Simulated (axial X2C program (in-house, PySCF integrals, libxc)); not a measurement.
# Which molecule has these constants?

Calculated with an in-house all-electron X2C program for linear molecules (integrals from PySCF), spin-free (one-electron X2C) or two-component (2c: spin–orbit coupling with atomic mean-field Coulomb and Gaunt terms, which also bring small scalar terms), in Dyall basis sets with cores contracted in-house; open shells are unrestricted.

A two-component PBE0 calculation in a Dyall 3-zeta basis gave Re = 3.637 Å, ωe = 80.8 cm⁻¹, De = 0.34 eV, Ω = 3/2.

Question: Which molecule is it?
A. LiAt⁺
B. HAt⁺
C. NaAt⁺
D. KAt⁺

Answer: D. The others have LiAt⁺ 2.811 Å and 284.8 cm⁻¹ (Ω = 3/2); HAt⁺ 1.745 Å and 1969.4 cm⁻¹ (Ω = 3/2); NaAt⁺ 3.169 Å and 135.1 cm⁻¹ (Ω = 3/2).

Each entry is the lowest single determinant of a limited PBE0 search at one distance. De goes to single-determinant-based atoms at the same level (for ions the charge split of lowest energy) and is withheld (n/a) where an atom does not fit its ground term or J level. Main or longest-lived isotopes. One determinant is a doubtful description, or other states lie close, for KAt⁺; these need not be ground states, and all values refer to the states named. The functionals have no current term, which raises determinants with orbital currents. Where the atoms have a lower orbital projection than the molecule, De at mean-field level may be about a tenth of an eV too small.

Timing: 4 timed runs behind this (inputs of 2 atoms) needed 5.2 to 12 s of wall time each, on one thread of Arm Neoverse V1. The hosts were shared with other jobs.
